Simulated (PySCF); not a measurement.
# How the method moves the adiabatic energies of losing or gaining an electron of `CO[SiH3]` (CH6OSi)

All levels share the PBE0-D3(BJ)/def2-SVP structures and the PBE0-D3(BJ)/def2-SVP thermal terms; only the single-point energies (PySCF) change. Values are adiabatic energies of losing or gaining an electron (0 K, eV).

| level | ionisation energy to the radical cation |
| --- | --- |
| B3LYP-D3(BJ)/def2-TZVPD (grid 2, conv 1e-06) | 9.96 |
| ωB97X-D3(BJ)/ma-def2-TZVP | 10.18 |

The spread: 0.22 eV, from 9.96 to 10.18.

---

# Level of theory and adiabatic energies of losing or gaining an electron: formic acid

Structure: `O=CO` (CH2O2).

All levels share the PBE0-D3(BJ)/def2-SVP structures and the PBE0-D3(BJ)/def2-SVP thermal terms; only the single-point energies (PySCF) change. Values are adiabatic energies of losing or gaining an electron (0 K, eV).

Measured (NIST Chemistry WebBook): adiabatic ionisation energy 11.33 eV.

```
                              level  ionisation energy to the radical cation
  BLYP-D3(BJ)/ma-def2-TZVP (grid 3)                                    11.02
HSE06/def2-TZVPD (grid 2, damp 0.5)                                    11.04
            ωB97X-D3(BJ)/def2-TZVPP                                    11.17
          ωB97X-D3(BJ)/ma-def2-TZVP                                    11.21
```

The spread: 0.18 eV, from 11.02 to 11.21.

Differences come from unrounded values, so a last digit can differ from that of the printed terms.

---

# How the method moves the adiabatic energies of losing or gaining an electron of 4-(trifluoromethyl)benzaldehyde

Structure: `O=Cc1ccc(C(F)(F)F)cc1` (C8H5F3O).

All levels share the PBE0-D3(BJ)/ma-def2-SVP structures and the GFN2-xTB thermal terms; only the single-point energies (PySCF) change. Values are adiabatic energies of losing or gaining an electron (0 K, eV).

Measured (NIST Chemistry WebBook): adiabatic electron affinity 0.96 eV.

| level | electron affinity to the radical anion |
| --- | --- |
| ωB97X-D3(BJ)/ma-def2-SVP | 1.15 |
| HSE06/6-311+G** (grid 2, conv 1e-10, max cycle 100) | 1.20 |
| BLYP-D3(BJ)/ma-def2-SVP (grid 1, conv 1e-06) | 1.25 |
| TPSS-D3(BJ)/ma-def2-SVP (grid 3) | 1.27 |

The spread: 0.12 eV, from 1.15 to 1.27.

Caveats: ma-def2-SVP is a small basis, whose errors can reach tens of kJ/mol.

Run times: 10 timed runs behind this (inputs of 5 to 17 atoms) needed 14 s to 20 min of wall time each (median 1.7 min), on one thread of Arm Neoverse V1 or Arm Neoverse V2. The hosts were shared with other jobs, which can slow a run.
